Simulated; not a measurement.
Results of a calculation; reference values are marked as such.
All-electron atom: the calcium ion Ca2+ in [Ne] 3s2 3p5.5 3d0.5 (fractional occupations, a model configuration).

Code: a radial shooting solver on a logarithmic mesh with Libxc functionals. Model: non-relativistic Kohn-Sham, SOGGA, spin-polarised, spherical densities, point nucleus; open shells are filled with parallel spins first.

Energy parts (eV):
part                      energy
total                 -18373.754
kinetic                18356.113
electron-nucleus      -43239.984
Hartree                 7446.285
exchange-correlation    -936.167

Orbitals (lengths in bohr, moments of r in powers of bohr; <r^-3> diverges for s and p1/2; r(max) is where P^2 peaks):
| orbital | occ. | eigenvalue (eV) | <r^2> | <r^-3> | r(max) | <r^4> |
|---|---|---|---|---|---|---|
| 1s up | 1 | -3940.421 | 0.008052 | - | 0.05085 | 0.0001663 |
| 1s down | 1 | -3940.277 | 0.008051 | - | 0.05085 | 0.0001662 |
| 2s up | 1 | -427.0699 | 0.1595 | - | 0.3024 | 0.04509 |
| 2s down | 1 | -426.8250 | 0.1594 | - | 0.3024 | 0.04498 |
| 2p up | 3 | -351.2844 | 0.1336 | 183.1 | 0.2474 | 0.03717 |
| 2p down | 3 | -351.0132 | 0.1335 | 183.2 | 0.2474 | 0.03707 |
| 3s up | 1 | -63.0453 | 1.534 | - | 0.9971 | 3.793 |
| 3s down | 1 | -61.9507 | 1.538 | - | 0.9971 | 3.819 |
| 3p up | 3 | -44.3251 | 1.837 | 19.77 | 1.045 | 5.822 |
| 3p down | 2.5 | -43.2554 | 1.847 | 19.70 | 1.045 | 5.905 |
| 3d up | 0.5 | -17.0568 | 3.554 | 1.261 | 1.189 | 27.81 |
| 3d down | 0 | -16.1205 | 3.641 | 1.243 | 1.195 | 29.22 |

The highest occupied level is 3d up at -17.057 eV. The electron density at the nucleus is 5311 e/bohr^3.

Run time: the calculation behind this took 0.11 s of wall time on one thread (processor not recorded).
